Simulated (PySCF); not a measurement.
These compounds are isomers of formula C₆H₈N₂O.

A. `CC(=O)/N=C/C#CCN`
B. SMILES CNc1ccc[n+]([O-])c1
C. `InChI=1S/C6H8N2O/c1-7-5-2-3-6(5)8-4-9/h2-6H,1H2,(H,8,9)/t5-,6-/m1/s1`
D. SMILES C=Cc1n[nH]cc1OC

Spectrum 1. $^{1}$H NMR (500 MHz, computed): δ 8.27 (d, 1H), 8.17 (d, 1H), 7.62 (d, 1H), 6.85 (m, 1H), 6.27 (m, 1H), 4.96 (br, 1H), 4.91 (m, 1H), 4.42 (m, 1H). $^{13}$C{$^{1}$H} NMR (computed): δ 160.1 (CH), 160.0 (CH2), 153.0 (CH), 142.5 (CH), 81.4 (CH), 56.0 (CH).

Spectrum 2. $^{1}$H NMR (500 MHz, computed): δ 7.60 (s, 1H), 3.79 (s, 2H), 2.10 (s, 3H), 0.96 (br s, 2H). $^{13}$C{$^{1}$H} NMR (computed): δ 179.9 (C), 138.2 (CH), 108.8 (C), 87.7 (C), 36.1 (CH2), 27.0 (CH3).

Spectrum 3. $^{1}$H NMR (500 MHz, computed): δ 7.61 (d, 1H), 7.43 (s, 1H), 7.03 (m, 1H), 5.93 (d, 1H), 3.20 (br s, 1H), 2.93 (s, 3H). $^{13}$C{$^{1}$H} NMR (computed): δ 151.1 (C), 132.1 (CH), 131.9 (CH), 123.3 (CH), 108.3 (CH), 30.5 (CH3).

Spectrum 4. $^{1}$H NMR (500 MHz, computed): δ 8.90 (br s, 1H), 7.00 (m, 1H), 6.82 (s, 1H), 6.60 (m, 1H), 5.48 (m, 1H), 3.87 (s, 3H). $^{13}$C{$^{1}$H} NMR (computed): δ 152.6 (C), 142.9 (C), 131.7 (CH), 118.8 (CH2), 111.3 (CH), 58.7 (CH3).

- σ from GIAO-PBE0/pcSseg-1
- geometry: GFN2-xTB
- run in PySCF 2.14.0 with density-fitted response routines
- non-relativistic, single conformer, in vacuum, equivalent nuclei averaged

Shifts are taken against calculated references (same method and geometry level): $^{1}$H (σref 31.72) and $^{13}$C (σref 186.93) against TMS. Where no couplings were computed, multiplicities follow the n + 1 count of equivalent neighbours, and m marks all less simple cases (inequivalent or close neighbours, rings, F or P nearby). Acid and N–H amide carbonyl carbons lie up to 10 ppm further downfield in solution (hydrogen bonding). Shifts are as computed. Against solution values, carbons near 30 ppm lie about +3 ppm off and those near 130 ppm about +5 ppm. Of 1211 compounds with measured shifts, 218 miss one by over three times the rms of a fit or turn the order of signals round; such compounds aren't used in these exercises. OH and NH positions are gas-phase values without hydrogen bonding to other molecules.

Task: Which spectrum belongs to which compound?

Result: 1–C, 2–A, 3–B, 4–D.

- Spectrum 1 (C): 6 $^{13}$C signals; δC 160.1 is an amide carbonyl carbon; δC 153.0 is an alkene CH.
- Spectrum 2 (A): 6 $^{13}$C signals; δC 179.9 is an amide carbonyl carbon; δC 87.7 is an alkyne carbon.
- Spectrum 3 (B): 6 $^{13}$C signals; δC 151.1 is an aromatic carbon bearing nitrogen; δC 131.9 is an aromatic CH.
- Spectrum 4 (D): 6 $^{13}$C signals; δC 152.6 is an aromatic carbon bearing oxygen; δC 131.7 is an alkene CH.

Run times: 4 timed runs behind this (PBE0/pcSseg-1 NMR shielding; inputs of 17 atoms) needed 29 to 55 s of wall time each, on one thread of various Arm Neoverse and Intel Xeon processors (where recorded). Some hosts were shared, so the times are rough.
